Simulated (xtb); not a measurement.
xtb input:

```bash
xtb mol.xyz --gfn 1 --sp --chrg 0 --uhf 0
```
mol.xyz:
```
6

C     -1.14981457    -0.05477791    -0.04502006
Si     0.54785519     0.02610017     0.02145083
H     -1.76847219     0.83159725    -0.09957680
H     -1.68390593    -0.99607076    -0.03559828
H      1.39794796    -1.17454559     0.09584332
H      1.28334497     1.30228411     0.00914054
```

Question: Which total energy does the run end on?

Answer: -6.04420 Eh (GFN1-xTB).
